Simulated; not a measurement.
Values are calculated unless marked as measured or tabulated.
Species: Ts. Configuration: [Rn] 5f14 6d10 7s2 7p5 (a chosen configuration; the ground configuration is not known).

Level of theory: scalar-relativistic Kohn-Sham, B86b exchange with PBE correlation, spin-polarised, spherical densities, finite nucleus; open shells are filled with parallel spins first (spin-orbit coupling, left out, can overturn this in heavy ions); Fermi nuclear charge, rms radius 6.13 fm (estimated from 0.836 A^(1/3) + 0.57 fm) (a radial shooting solver on a logarithmic mesh with Libxc functionals).

Energy parts (Ry):
total: -105782.9704
kinetic: 146204.1303
electron-nucleus: -287427.3196
Hartree: 36932.7360
exchange-correlation: -1492.5171

Orbitals (lengths in bohr, moments of r in powers of bohr; <r^-3> diverges for s and p1/2):
\begin{tabular}{lrrrrr}
orbital & occ. & eigenvalue (Ry) & <r^2> & <r^4> & <r^-3> \\ \hline
1s up & 1 & -15970.68 & 0.0001192 & 4.631e-08 & - \\
1s down & 1 & -15970.68 & 0.0001192 & 4.631e-08 & - \\
2s up & 1 & -3327.818 & 0.001723 & 5.445e-06 & - \\
2s down & 1 & -3327.817 & 0.001723 & 5.445e-06 & - \\
2p up & 3 & -2412.454 & 0.001900 & 7.364e-06 & 144500 \\
2p down & 3 & -2412.454 & 0.001900 & 7.364e-06 & 144500 \\
3s up & 1 & -902.4781 & 0.01134 & 0.0001966 & - \\
3s down & 1 & -902.4777 & 0.01134 & 0.0001966 & - \\
3p up & 3 & -659.8736 & 0.01422 & 0.0003175 & 38810 \\
3p down & 3 & -659.8732 & 0.01422 & 0.0003175 & 38810 \\
3d up & 5 & -526.4065 & 0.01228 & 0.0002612 & 3164 \\
3d down & 5 & -526.4061 & 0.01228 & 0.0002612 & 3164 \\
4s up & 1 & -264.5010 & 0.05058 & 0.003645 & - \\
4s down & 1 & -264.5004 & 0.05058 & 0.003645 & - \\
4p up & 3 & -186.1839 & 0.06627 & 0.006331 & 11490 \\
4p down & 3 & -186.1832 & 0.06627 & 0.006331 & 11490 \\
4d up & 5 & -135.5227 & 0.07171 & 0.007741 & 889.0 \\
4d down & 5 & -135.5220 & 0.07171 & 0.007741 & 889.0 \\
4f up & 7 & -90.30952 & 0.06407 & 0.006834 & 208.6 \\
4f down & 7 & -90.30889 & 0.06407 & 0.006834 & 208.6 \\
5s up & 1 & -72.40256 & 0.1918 & 0.05085 & - \\
5s down & 1 & -72.40137 & 0.1918 & 0.05085 & - \\
5p up & 3 & -46.03729 & 0.2641 & 0.09751 & 3397 \\
5p down & 3 & -46.03622 & 0.2641 & 0.09751 & 3397 \\
5d up & 5 & -27.24790 & 0.3345 & 0.1620 & 236.2 \\
5d down & 5 & -27.24658 & 0.3345 & 0.1620 & 236.2 \\
5f up & 7 & -10.30497 & 0.4506 & 0.3244 & 43.09 \\
5f down & 7 & -10.30317 & 0.4506 & 0.3243 & 43.09 \\
6s up & 1 & -15.14635 & 0.7506 & 0.7789 & - \\
6s down & 1 & -15.14330 & 0.7507 & 0.7789 & - \\
6p up & 3 & -7.57782 & 1.171 & 1.943 & 769.4 \\
6p down & 3 & -7.57514 & 1.170 & 1.939 & 769.5 \\
6d up & 5 & -2.29607 & 2.071 & 6.678 & 37.18 \\
6d down & 5 & -2.28767 & 2.058 & 6.578 & 37.36 \\
7s up & 1 & -1.81870 & 3.927 & 22.65 & - \\
7s down & 1 & -1.79217 & 3.896 & 22.31 & - \\
7p up & 3 & -0.47187 & 9.229 & 138.7 & 78.62 \\
7p down & 2 & -0.43279 & 9.398 & 146.2 & 78.34 \\
\end{tabular}

The highest occupied level is 7p down at -5.888 eV. The density falls to 0.001 e/bohr^3 at r = 4.85 bohr. Spin moment in Bohr magnetons: 1. Summed over all electrons, <r^2> = 97.46 bohr^2, which gives a Langevin (diamagnetic) susceptibility term of -77.2 x 10^-6 cm^3/mol. The electron density at the nucleus is 6.52e+07 e/bohr^3 (large components only).

Run time: the calculation behind this took 0.49 s of wall time on one thread (processor not recorded).
